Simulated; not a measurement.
Results of a calculation; reference values are marked as such.
Es3+, 96 electrons, occupied as [Rn] 5f9 6d1 (not the ground configuration).

Level of theory: Dirac Kohn-Sham, PBEsol, spin-unpolarised, spherical densities, finite nucleus; open shells fill j = l - 1/2 first; Fermi nuclear charge, rms radius 5.85 fm (estimated from 0.836 A^(1/3) + 0.57 fm) (a radial shooting solver on a logarithmic mesh with Libxc functionals).

Energy parts (eV):
part                       energy
total                  -924091.03
kinetic                1180851.75
electron-nucleus      -2428075.34
Hartree                 337845.04
exchange-correlation    -14712.48

Orbitals (lengths in bohr, moments of r in powers of bohr):
| orbital | occ. | eigenvalue (eV) | <r> | <r^2> |
|---|---|---|---|---|
| 1s1/2 | 2 | -138579.1 | 0.01221 | 0.0002117 |
| 2s1/2 | 2 | -26660.16 | 0.05033 | 0.003077 |
| 2p1/2 | 2 | -25815.67 | 0.04025 | 0.002078 |
| 2p3/2 | 4 | -20269.68 | 0.05149 | 0.003234 |
| 3s1/2 | 2 | -6909.870 | 0.1315 | 0.01997 |
| 3p1/2 | 2 | -6514.767 | 0.1229 | 0.01777 |
| 3p3/2 | 4 | -5212.630 | 0.1430 | 0.02380 |
| 3d3/2 | 4 | -4587.588 | 0.1227 | 0.01768 |
| 3d5/2 | 6 | -4335.353 | 0.1285 | 0.01927 |
| 4s1/2 | 2 | -1858.205 | 0.2840 | 0.09122 |
| 4p1/2 | 2 | -1674.296 | 0.2809 | 0.09000 |
| 4p3/2 | 4 | -1322.310 | 0.3194 | 0.1159 |
| 4d3/2 | 4 | -1030.757 | 0.3133 | 0.1131 |
| 4d5/2 | 6 | -967.8997 | 0.3244 | 0.1210 |
| 4f5/2 | 6 | -583.6557 | 0.3076 | 0.1100 |
| 4f7/2 | 8 | -566.3061 | 0.3129 | 0.1137 |
| 5s1/2 | 2 | -452.0568 | 0.5783 | 0.3741 |
| 5p1/2 | 2 | -376.3154 | 0.5958 | 0.3988 |
| 5p3/2 | 4 | -285.5988 | 0.6763 | 0.5136 |
| 5d3/2 | 4 | -174.2800 | 0.7398 | 0.6213 |
| 5d5/2 | 6 | -160.7455 | 0.7671 | 0.6680 |
| 5f5/2 | 6 | -38.9538 | 1.052 | 1.325 |
| 5f7/2 | 3 | -36.9578 | 1.080 | 1.400 |
| 6s1/2 | 2 | -90.0631 | 1.255 | 1.757 |
| 6p1/2 | 2 | -66.8190 | 1.381 | 2.139 |
| 6p3/2 | 4 | -51.4031 | 1.614 | 2.921 |
| 6d3/2 | 1 | -25.6411 | 2.197 | 5.489 |
| 6d5/2 | 0 | -24.4063 | 2.293 | 5.974 |

The highest occupied level is 6d3/2 at -25.641 eV. The density falls to 0.001 e/bohr^3 at r = 3.56 bohr. Summed over all electrons, <r^2> = 51.16 bohr^2, which gives a Langevin (diamagnetic) susceptibility term of -40.5 x 10^-6 cm^3/mol. The electron density at the nucleus is 1.119e+07 e/bohr^3.

Cost: the run behind this needed 0.27 s of wall time on one thread (processor not recorded).
